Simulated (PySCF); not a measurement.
A species of formula C7H17OP has this rotational fingerprint, computed with PBE0/pcSseg-1 in PySCF (dipole) on a GFN2-xTB geometry, gas phase:

- Rotational constants: A = 2239, B = 872.4, C = 774.1 MHz
- Dipole components: |μa| = 0.20 D, |μb| = 3.48 D, |μc| = 1.32 D
- Inertial defect: -152.16 u·Å²
- κ: -0.87

Problem. Which candidate fits, each taken in the one conformer that was computed?
A. `[CH3:1][CH2:2][CH2:3][P@@H:4](=[O:5])[CH2:6][CH:7]([CH3:8])[CH3:9]` with C1–C2–C3–P4 62°, C2–C3–P4–O5 45°, C3–P4–C6–C7 -170°, P4–C6–C7–C8 -60°
B. `[CH3:1][CH:2]([CH3:3])[P:4]([CH3:5])(=[O:6])[CH:7]([CH3:8])[CH3:9]` with C1–C2–P4–C5 56°, C2–P4–C7–C8 -62°
C. `[CH3:1][CH2:2][CH2:3][P@H:4](=[O:5])[C:6]([CH3:7])([CH3:8])[CH3:9]` with C1–C2–C3–P4 -64°, C2–C3–P4–O5 -42°
D. `[CH3:1][CH2:2][CH2:3][CH2:4][P:5]([CH2:6][CH3:7])[CH2:8][OH:9]` with C1–C2–C3–C4 180°, C2–C3–C4–P5 -175°, C3–C4–P5–C6 -176°, C4–P5–C6–C7 -81°, C4–P5–C8–O9 -167°
E. `[CH3:1][CH2:2][C@@H:3]([CH3:4])[P@@H:5](=[O:6])[CH:7]([CH3:8])[CH3:9]` with C1–C2–C3–C4 -63°, C2–C3–P5–O6 43°, C3–P5–C7–C8 170°
F. `[CH3:1][CH2:2][C:3]([CH3:4])([CH3:5])[P:6]([CH3:7])[CH2:8][OH:9]` with C1–C2–C3–C4 179°, C2–C3–P6–C7 59°, C3–P6–C8–O9 65°, P6–C8–O9–H 56°

Solution. E. It is CC[C@@H](C)[P@@H](=O)C(C)C, an asymmetric top, point group C1. The candidates at the same level (rigid rotor, commonest isotopes):

```csv
SMILES,A (MHz),B (MHz),C (MHz),μa (D),μb (D),μc (D),Δ (u·Å²),point group,rotor
CC(C)P(C)(=O)C(C)C,1851,1045,931.3,0.62,2.09,3.13,-214.06,C1,asymmetric top
CC[C@@H](C)[P@@H](=O)C(C)C,2239,872.4,774.1,0.20,3.48,1.32,-152.16,C1,asymmetric top
CCCCP(CC)CO,1858,615.5,490.7,1.25,0.44,0.11,-63.23,C1,asymmetric top
CCC(C)(C)P(C)CO,1741,1058,883.2,0.54,0.89,0.32,-195.83,C1,asymmetric top
CCC[P@@H](=O)CC(C)C,3240,620.4,588.7,0.25,2.18,2.71,-112.09,C1,near-prolate asymmetric top
CCC[P@H](=O)C(C)(C)C,2386,828.0,772.5,0.80,3.46,0.83,-167.95,C1,near-prolate asymmetric top
```

`CCC[P@@H](=O)CC(C)C` has A 45 % too high; `CCC[P@H](=O)C(C)(C)C` has A 7 % too high; `CCC(C)(C)P(C)CO` has A 22 % too low; `CCCCP(CC)CO` has C 37 % too low; `CC(C)P(C)(=O)C(C)C` has C 20 % too high. No structure here is proved a minimum.

Timing: 6 timed runs behind this (PBE0/pcSseg-1 NMR shielding; inputs of 26 atoms) needed 55 to 78 s of wall time each (median 57 s), on one thread of various Arm Neoverse and Intel Xeon processors (where recorded). Some hosts were shared with other jobs, which can slow a run.
